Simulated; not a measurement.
Species: N III. Configuration: [He] 2s2 2p1 (the NIST ground configuration). Calculated with a radial shooting solver on a logarithmic mesh with Libxc functionals: Dirac Kohn-Sham, BLYP, spin-unpolarised, spherical densities, point nucleus; open shells are shared between the two j in proportion to 2j + 1; speed of light set to 1370.36 atomic units (10 times the physical value, a model run).

Radial electron density D(r) = 4 pi r^2 rho(r):

```
   r/bohr * D(r) (the largest magnitude, 7.43, reaches the edge; | marks zero)
  0.01613 |   *
   0.0179 |    *
   0.0197 |     *
  0.02186 |      *
  0.02406 |       *
   0.0267 |         *
  0.02963 |          *
  0.03261 |            *
  0.03618 |              *
  0.04015 |                 *
   0.0442 |                    *
  0.04904 |                       *
  0.05398 |                          *
   0.0599 |                             *
  0.06646 |                                 *
  0.07316 |                                     *
  0.08118 |                                         *
  0.08936 |                                            *
  0.09915 |                                               *
     0.11 |                                                  *
   0.1211 |                                                    *
   0.1344 |                                                      *
   0.1491 |                                                      *
   0.1641 |                                                     *
   0.1821 |                                                   *
   0.2005 |                                                 *
   0.2224 |                                            *
   0.2468 |                                        *
   0.2717 |                                   *
   0.3015 |                             *
   0.3345 |                        *
   0.3682 |                    *
   0.4086 |                *
   0.4497 |              *
    0.499 |             *
   0.5537 |             *
   0.6095 |              *
   0.6763 |                *
   0.7444 |                 *
    0.826 |                  *
   0.9166 |                   *
    1.009 |                  *
    1.119 |                 *
    1.242 |               *
    1.367 |            *
    1.517 |         *
     1.67 |       *
    1.853 |    *
    2.056 |  *
    2.263 | *
    2.511 |*
    2.787 |*
    3.068 *
    3.404 *
    3.747 *
    4.157 *
```

D(r) has 2 maxima, at r = 0.147, 0.924 bohr, and minima at 0.519 bohr, inside which lie 2.13 electrons.

Time and hardware: the run behind this needed 0.03 s on one thread (processor not recorded).
